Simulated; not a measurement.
Reactions of FGe2H5, SMILES `[F][GeH2][GeH3]`.

Computed with an electronic-structure code on PBE0-D4/def2-TZVP structures; ΔE is electronic, products minus reactants. CBS: MP2 limit from def2 TZ/QZ plus the TZ coupled-cluster correction, frozen cores. This one scheme is used for every species. DFT in def2-TZVPP. For Ge, Se outer-core shells are correlated without core-valence functions, which leaves a few kJ/mol of doubt a bond. Scalar relativity is left out up to krypton. Each species was taken in one conformer, which may not be the lowest.

```json
{"reaction": "`[F][GeH2][GeH3]` + `[SiH3][SiH2]S` → `[SiH3][SiH2][S][GeH3]` + `[F][GeH3]`", "r2SCAN-D4 (kJ/mol)": "-21", "ωB97X-V (kJ/mol)": "-23", "ωB97M-V (kJ/mol)": "-23", "CCSD(T)/CBS(def2) (kJ/mol)": "-24"}
{"reaction": "`[F][GeH2][GeH3]` + `[OH][Ge]([F])([Cl])[Cl]` → `[OH][Ge]([F])([Cl])[GeH3]` + `[F][GeH2][Cl]`", "r2SCAN-D4 (kJ/mol)": "-24", "ωB97X-V (kJ/mol)": "-25", "ωB97M-V (kJ/mol)": "-26", "CCSD(T)/CBS(def2) (kJ/mol)": "-25"}
{"reaction": "`[F][GeH2][GeH3]` + `[SiH3][GeH2][SiH3]` → `[SiH3][GeH2][SiH2][GeH2][GeH3]` + H–F", "r2SCAN-D4 (kJ/mol)": "21", "ωB97X-V (kJ/mol)": "28", "ωB97M-V (kJ/mol)": "24", "CCSD(T)/CBS(def2) (kJ/mol)": "9"}
{"reaction": "`[F][GeH2][GeH3]` + `FB(Cl)OC(F)(F)F` → `[F][GeH2][O]C(F)(F)F` + `F[B](Cl)[GeH3]`", "r2SCAN-D4 (kJ/mol)": "101", "ωB97X-V (kJ/mol)": "94", "ωB97M-V (kJ/mol)": "99", "CCSD(T)/CBS(def2) (kJ/mol)": "95"}
{"reaction": "`[F][GeH2][GeH3]` + `[OH][GeH2][GeH3]` → `[GeH3][GeH2][GeH2][GeH3]` + `OF`", "r2SCAN-D4 (kJ/mol)": "432", "ωB97X-V (kJ/mol)": "438", "ωB97M-V (kJ/mol)": "437", "CCSD(T)/CBS(def2) (kJ/mol)": "441"}
{"reaction": "`[F][GeH2][GeH3]` + `C[Se][AlH][F]` → `[F][AlH][GeH3]` + `C[Se][GeH2][F]`", "r2SCAN-D4 (kJ/mol)": "52", "ωB97X-V (kJ/mol)": "51", "ωB97M-V (kJ/mol)": "53", "CCSD(T)/CBS(def2) (kJ/mol)": "52"}
{"reaction": "`[F][GeH2][GeH3]` + `BB(C)O` → `[OH][GeH]([F])[GeH3]` + `BBC`", "r2SCAN-D4 (kJ/mol)": "79", "ωB97X-V (kJ/mol)": "79", "ωB97M-V (kJ/mol)": "82", "CCSD(T)/CBS(def2) (kJ/mol)": "80"}
{"reaction": "`[F][GeH2][GeH3]` + NH₃ → `[NH2][GeH3]` + `[F][GeH3]`", "r2SCAN-D4 (kJ/mol)": "37", "ωB97X-V (kJ/mol)": "30", "ωB97M-V (kJ/mol)": "33", "CCSD(T)/CBS(def2) (kJ/mol)": "34"}
{"reaction": "`[F][GeH2][GeH3]` + `OC(F)(F)F` → `[F][GeH2][O]C(F)(F)F` + GeH₄", "r2SCAN-D4 (kJ/mol)": "-14", "ωB97X-V (kJ/mol)": "-20", "ωB97M-V (kJ/mol)": "-17", "CCSD(T)/CBS(def2) (kJ/mol)": "-15"}
{"reaction": "`[F][GeH2][GeH3]` + `[OH][GeH3]` → `[F][GeH2][O][GeH3]` + GeH₄", "r2SCAN-D4 (kJ/mol)": "-27", "ωB97X-V (kJ/mol)": "-33", "ωB97M-V (kJ/mol)": "-29", "CCSD(T)/CBS(def2) (kJ/mol)": "-31"}
```

Largest T1 diagnostic: 0.013, for `F[B](Cl)[GeH3]`.

Wall times of runs on species here (2 to 17 atoms): PBE0-D4/def2-TZVPP single point (28 runs), 0.15 to 12 s each on 2 to 4 threads, plus one NVIDIA H100 GPU for 2 of the runs; B97M-V/def2-TZVPP single point (25 runs), 0.45 to 21 s each on 2 to 4 threads, plus one NVIDIA H100 GPU for 2 of the runs; PBE0-D4/def2-TZVP relaxation (28 runs), 0.76 to 57 s each on 2 to 4 threads, plus one NVIDIA H100 GPU for 5 of the runs; PBE0-D4/def2-TZVP vibrational analysis (24 runs), 1.2 s to 2.9 min each on 2 to 4 threads, plus one NVIDIA H100 GPU for 3 of the runs. They ran on various AMD EPYC, Arm Neoverse and Intel Xeon processors (where recorded). Some hosts and some GPUs were shared with other jobs. The program was a development build.
